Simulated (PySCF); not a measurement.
Ground-state electric properties of a mixed set of molecules.

All values: CAM-B3LYP/def2-SVPD (PySCF) at GFN2-xTB geometries, gas phase, one conformer each. Core orbitals are frozen in the response; Δα² is half the sum of the squared differences of the principal polarisabilities.

(1) Rank by polarisability anisotropy Δα, highest first.
A. `[O:1]=[C:2]1[CH2:3][CH2:4][CH2:5][CH2:6]1` with O1–C2–C3–C4 168°, C2–C3–C4–C5 31°, C3–C4–C5–C6 -38°, C4–C5–C6–C2 31°
B. `[SiH3:1][N:2]([SiH3:3])[SiH:4]1[NH:5][SiH2:6][NH:7]1` with Si1–N2–Si4–N5 -94°
C. `[OH:1][CH2:2][C:3]1=[CH:4][CH2:5][CH2:6]1` with H–O1–C2–C3 -47°, O1–C2–C3–C4 2°
D. `[F:1]/[CH:2]=[P:3]\[N:4]([SiH3:5])[SiH3:6]` with C2–P3–N4–Si5 -30°
E. `[CH3:1]/[CH:2]=[C:3]1\[CH2:4][C@H:5]1[OH:6]` with C4–C5–O6–H 43°
F. `C1=CC=C2PC=CC2=C1`

(2) Rank by mean static polarisability, highest first.
A. `F/C=P\N([SiH3])[SiH3]`
B. `C/C=C/C(=O)C`
C. `C[C@@H]1CCC1=O`
D. `OCC1=CCC1`
E. `c1ccc2[pH]ccc2c1`
F. `[SiH3]N([SiH3])[SiH]1N[SiH2]N1`

## Answers

(1) F (11.02 Å³), D (4.92 Å³), E (4.46 Å³), B (4.00 Å³), C (3.05 Å³), A (2.18 Å³).

(2) F (17.28 Å³), E (16.73 Å³), A (14.21 Å³), B (9.79 Å³), D (9.18 Å³), C (8.82 Å³).

All values together:

```tsv
SMILES	formula	μ (D)	HOMO (eV)	LUMO (eV)	α (Å³)	Δα (Å³)	electrons	α per electron (Å³)
OCC1=CCC1	C5H8O	1.76	-8.40	1.25	9.18	3.05	46	0.200
[SiH3]N([SiH3])[SiH]1N[SiH2]N1	H11N3Si4	0.41	-8.51	0.60	17.28	4.00	88	0.196
F/C=P\N([SiH3])[SiH3]	CH7FNPSi2	0.78	-7.86	-0.12	14.21	4.92	72	0.197
c1ccc2[pH]ccc2c1	C8H7P	0.94	-7.74	-0.12	16.73	11.02	70	0.239
CO[C@@H]1[C@@H]2C[C@@H]21	C5H8O	1.60	-8.75	1.50	8.80	1.87	46	0.191
O=C1CCCC1	C5H8O	3.36	-8.54	0.60	8.66	2.18	46	0.188
C/C=C1\C[C@H]1O	C5H8O	1.98	-8.50	0.99	9.71	4.46	46	0.211
C/C=C/C(C)=O	C5H8O	3.24	-8.68	-0.31	9.79	5.59	46	0.213
C[C@@H]1CCC1=O	C5H8O	3.17	-8.55	0.41	8.82	2.10	46	0.192
Cc1ccc(C#P)cc1	C8H7P	2.33	-7.58	-0.78	18.89	18.34	70	0.270
```

Conformers: `[OH:1][CH2:2][C:3]1=[CH:4][CH2:5][CH2:6]1` with H–O1–C2–C3 -47°, O1–C2–C3–C4 2°; `[SiH3:1][N:2]([SiH3:3])[SiH:4]1[NH:5][SiH2:6][NH:7]1` with Si1–N2–Si4–N5 -94°; `[F:1]/[CH:2]=[P:3]\[N:4]([SiH3:5])[SiH3:6]` with C2–P3–N4–Si5 -30°; `[CH3:1][O:2][C@@H:3]1[C@@H:4]2[CH2:5][C@H:6]12` with C1–O2–C3–C4 -79°; `[O:1]=[C:2]1[CH2:3][CH2:4][CH2:5][CH2:6]1` with O1–C2–C3–C4 168°, C2–C3–C4–C5 31°, C3–C4–C5–C6 -38°, C4–C5–C6–C2 31°; `[CH3:1]/[CH:2]=[C:3]1\[CH2:4][C@H:5]1[OH:6]` with C4–C5–O6–H 43°; `[CH3:1]/[CH:2]=[CH:3]/[C:4]([CH3:5])=[O:6]` with C2–C3–C4–C5 -179°.

Task: How closely does the mean polarisability follow the number of electrons in this set?

Result: The correlation coefficient is 0.91; α per electron runs from 0.188 to 0.270 Å³.

Time and hardware: 10 timed runs behind this (TDDFT CAM-B3LYP/def2-SVPD; inputs of 13 to 18 atoms) took 30 s to 2.4 min of wall time each (median 43 s), on one thread of Arm Neoverse V1 or Intel Xeon (where recorded). Some hosts were shared with other jobs.
